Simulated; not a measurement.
Pa3+, 88 electrons, occupied as [Rn] 5f2.

Calculated with a radial shooting solver on a logarithmic mesh with Libxc functionals: non-relativistic Kohn-Sham, PBE, spin-polarised, spherical densities, point nucleus; open shells are filled with parallel spins first (spin-orbit coupling, left out, can overturn this in heavy ions); relativity is left out, which matters for an element this heavy.

Energy parts (eV):
part                       energy
total                  -680554.31
kinetic                 680416.66
electron-nucleus      -1612547.47
Hartree                 263192.28
exchange-correlation    -11615.78

Orbitals (lengths in bohr, moments of r in powers of bohr; r(max) is where P^2 peaks):
orbital  occ.  eigenvalue (eV)       <r^4>   r(max)
1s up       1        -98214.59   3.426e-07  0.01103
1s down     1        -98214.59   3.426e-07  0.01103
2s up       1        -17006.15  0.00005373  0.05972
2s down     1        -17006.14  0.00005373  0.05972
2p up       3        -16446.67  0.00003333  0.04623
2p down     3        -16446.66  0.00003333  0.04623
3s up       1        -4281.361    0.001736   0.1616
3s down     1        -4281.115    0.001736   0.1616
3p up       3        -4008.571    0.001508   0.1514
3p down     3        -4008.347    0.001508   0.1514
3d up       5        -3499.051   0.0009658   0.1181
3d down     5        -3498.890   0.0009657   0.1181
4s up       1        -1086.189     0.03399   0.3530
4s down     1        -1086.099     0.03398   0.3530
4p up       3        -960.9576     0.03510   0.3498
4p down     3        -960.8615     0.03509   0.3498
4d up       5        -727.7473     0.03688   0.3375
4d down     5        -727.6295     0.03687   0.3376
4f up       7        -405.4399     0.03897   0.2876
4f down     7        -405.2481     0.03892   0.2876
5s up       1        -252.7595      0.6164   0.7306
5s down     1        -251.8190      0.6134   0.7301
5p up       3        -204.9436      0.7546   0.7544
5p down     3        -203.9274      0.7507   0.7537
5d up       5        -121.8644       1.278   0.8152
5d down     5        -120.6934       1.273   0.8140
5f up       2         -30.5388       8.542    1.034
5f down     0         -29.3253       9.083    1.032
6s up       1         -56.6733       14.56    1.567
6s down     1         -55.7169       14.92    1.572
6p up       3         -43.0702       22.78    1.711
6p down     3         -42.2876       23.50    1.720

The highest occupied level is 5f up at -30.539 eV. The spin density at the nucleus is -0.160 e/bohr^3 (1s 0.002, 2s -0.080, 3s -0.260, 4s 0.127, 5s -1.530, 6s 1.582). For comparison, the ionisation energy in NIST's Atomic Spectra Database is 30.9 eV (semi-empirical). In exact Kohn-Sham theory the highest level is minus the ionisation energy, but local and semilocal functionals leave it too shallow, through self-interaction and a potential that decays too fast; potentials with the right tail come closer. The electron density at the nucleus is 5.437e+05 e/bohr^3. The density falls to 0.001 e/bohr^3 at r = 3.69 bohr. Virial ratio -V/T = 2.00020. Summed over all electrons, <r^2> = 55.01 bohr^2, which gives a Langevin (diamagnetic) susceptibility term of -43.6 x 10^-6 cm^3/mol. Spin moment in Bohr magnetons: 2.

Run time: the run behind this needed 0.35 s (wall time) on one thread (processor not recorded).
